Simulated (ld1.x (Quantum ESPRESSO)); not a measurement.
Logarithmic derivatives: W (Z = 74), PAW

```
Element                 : W (Z = 74)
Generator               : ld1.x (Quantum ESPRESSO) 7.5
Type                    : PAW
Functional              : PBE
Relativity              : scalar-relativistic
Frozen core             : [Kr] 4d10 4f14
Valence charge          : 14
Reference configuration : 5s2 5p6 5d4.5 6s1.5 6p0
Partial waves           : 5s (bound): rcut 1.65, rcutus 2.25 bohr; 6s (bound): rcut 1.65, rcutus 2.25 bohr; 5p (bound): rcut 1.85, rcutus 1.95 bohr; 6p (bound, empty): rcut 1.85, rcutus 1.95 bohr; 5d (bound): rcut 2.05, rcutus 2.45 bohr; 5d channel at 2.65 Ry: rcut 2.05, rcutus 2.45 bohr
Local potential         : all-electron potential smoothed inside 1.85 bohr (lloc = -1)
Core correction         : a·sin(br)/r model core, default radius (core density twice the valence density)
Augmentation charge     : BESSEL, radius 1.75 bohr
```

The phase is arctan(r·u′/u) with u = r·R(r), unwrapped; energies in Ry, scanned from -8 to 5 Ry. A pole is an energy at which the radial function vanishes at the test radius. The pseudo phase is shifted by a multiple of π to meet the all-electron one at the reference energy, and phase errors are pseudo minus all-electron; the curves can meet again beyond the range given. Levels narrower than the energy grid can be missing from the lists of poles.

Problem. For each channel, where are the poles, and over which energies does the pseudopotential scatter like the atom?

Solution.

```csv
channel,radius (bohr),reference energy (Ry),"poles, all-electron","poles, pseudo",unbroken range about the reference energy with phases within 0.05 rad,phase error 1 Ry above the reference energy (rad)
s,2.66,-0.40,"-5.72, 2.17","-5.72, 2.23",below 4.8,+0.002
p,2.66,-0.09,"-3.02, 3.84","-3.46, -3.02, 3.65",above -3.4,-0.015
d,2.66,-0.28,0.33,0.33,the whole range,-0.002
```

The ghost test of this file was not conclusive. Its overlap operator is not positive definite in a basis up to 400 Ry (lowest eigenvalue s -0.01, p -0.50), so the file is unfit for use: the generalised eigenproblem breaks down once the basis is large enough, and its test numbers describe a broken file.

Phases in the d channel:

```json
{"E (Ry)": "-8.00", "all-electron": "1.437", "pseudo": "1.436"}
{"E (Ry)": "-7.52", "all-electron": "1.432", "pseudo": "1.432"}
{"E (Ry)": "-7.04", "all-electron": "1.427", "pseudo": "1.427"}
{"E (Ry)": "-6.56", "all-electron": "1.422", "pseudo": "1.421"}
{"E (Ry)": "-6.08", "all-electron": "1.416", "pseudo": "1.415"}
{"E (Ry)": "-5.60", "all-electron": "1.409", "pseudo": "1.409"}
{"E (Ry)": "-5.12", "all-electron": "1.401", "pseudo": "1.401"}
{"E (Ry)": "-4.64", "all-electron": "1.392", "pseudo": "1.391"}
{"E (Ry)": "-4.16", "all-electron": "1.381", "pseudo": "1.381"}
{"E (Ry)": "-3.68", "all-electron": "1.368", "pseudo": "1.367"}
{"E (Ry)": "-3.20", "all-electron": "1.352", "pseudo": "1.350"}
{"E (Ry)": "-2.72", "all-electron": "1.330", "pseudo": "1.328"}
{"E (Ry)": "-2.24", "all-electron": "1.299", "pseudo": "1.297"}
{"E (Ry)": "-1.76", "all-electron": "1.250", "pseudo": "1.248"}
{"E (Ry)": "-1.28", "all-electron": "1.156", "pseudo": "1.154"}
{"E (Ry)": "-0.80", "all-electron": "0.869", "pseudo": "0.867"}
{"E (Ry)": "-0.32", "all-electron": "-0.775", "pseudo": "-0.775"}
{"E (Ry)": "0.16", "all-electron": "-1.494", "pseudo": "-1.495"}
{"E (Ry)": "0.64", "all-electron": "-1.660", "pseudo": "-1.662"}
{"E (Ry)": "1.12", "all-electron": "-1.760", "pseudo": "-1.762"}
{"E (Ry)": "1.60", "all-electron": "-1.861", "pseudo": "-1.863"}
{"E (Ry)": "2.08", "all-electron": "-2.013", "pseudo": "-2.015"}
{"E (Ry)": "2.56", "all-electron": "-2.340", "pseudo": "-2.340"}
{"E (Ry)": "3.04", "all-electron": "-3.199", "pseudo": "-3.205"}
{"E (Ry)": "3.52", "all-electron": "-4.046", "pseudo": "-4.062"}
{"E (Ry)": "4.00", "all-electron": "-4.362", "pseudo": "-4.380"}
{"E (Ry)": "4.48", "all-electron": "-4.500", "pseudo": "-4.520"}
{"E (Ry)": "4.96", "all-electron": "-4.578", "pseudo": "-4.602"}
```

Cost: the run behind this took 2.5 s on one thread (processor not recorded).
